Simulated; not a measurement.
Rg, 111 electrons, occupied as [Rn] 5f14 6d10 7p1 (a chosen configuration; the ground configuration is not known).

Calculated with a radial shooting solver on a logarithmic mesh with Libxc functionals: scalar-relativistic Kohn-Sham, PBEsol, spin-polarised, spherical densities, point nucleus; open shells are filled with parallel spins first (spin-orbit coupling, left out, can overturn this in heavy ions).

Energy parts (hartree):
| part | energy |
|---|---|
| total | -45913.3876 |
| kinetic | 61384.3051 |
| electron-nucleus | -123005.0194 |
| Hartree | 16370.0410 |
| exchange-correlation | -662.7143 |

Orbitals (lengths in bohr, moments of r in powers of bohr; r(max) is where P^2 peaks):
orbital  occ.  eigenvalue (hartree)    r(max)      <r^4>
1s up       1             -6941.689  0.005328  6.436e-08
1s down     1             -6941.689  0.005328  6.436e-08
2s down     1             -1407.189   0.03466  7.893e-06
2s up       1             -1407.189   0.03466  7.893e-06
2p up       3             -1055.570   0.03225  9.651e-06
2p down     3             -1055.570   0.03225  9.651e-06
3s up       1             -375.7313    0.1004  0.0002822
3s down     1             -375.7312    0.1004  0.0002822
3p up       3             -282.0288    0.1093  0.0004216
3p down     3             -282.0287    0.1093  0.0004216
3d up       5             -225.7647   0.09051  0.0003396
3d down     5             -225.7647   0.09051  0.0003396
4s up       1             -106.5605    0.2229   0.005291
4s down     1             -106.5605    0.2229   0.005291
4p up       3             -76.32376    0.2500   0.008671
4p down     3             -76.32371    0.2500   0.008671
4d up       5             -54.91636    0.2527    0.01056
4d down     5             -54.91632    0.2527    0.01056
4f up       7             -34.87930    0.2131   0.009669
4f down     7             -34.87927    0.2131   0.009669
5s up       1             -27.26357    0.4448    0.07720
5s down     1             -27.26353    0.4448    0.07720
5p up       3             -17.25277    0.5109     0.1431
5p down     3             -17.25272    0.5109     0.1431
5d up       5              -9.50059    0.5626     0.2483
5d down     5              -9.50048    0.5626     0.2483
6s up       1              -4.77920    0.8868      1.399
6s down     1              -4.77917    0.8868      1.399
5f up       7              -2.40707    0.6260     0.6579
5f down     7              -2.40697    0.6260     0.6578
6p down     3              -2.15584     1.085      3.793
6p up       3              -2.15552     1.085      3.803
6d up       5              -0.32195     1.443      29.11
6d down     5              -0.31727     1.440      27.08
7p up       1              -0.07959     3.401      911.5

The highest occupied level is 7p up at -2.166 eV. Summed over all electrons, <r^2> = 90.96 bohr^2, which gives a Langevin (diamagnetic) susceptibility term of -72 x 10^-6 cm^3/mol. The density falls to 0.001 e/bohr^3 at r = 4.69 bohr. Spin moment in Bohr magnetons: 1.

Run on one thread of a shared host, so times are rough (Arm Neoverse N1): 0.56 s of CPU time, 0.56 s wall, 15 iterations on 2728 mesh points.
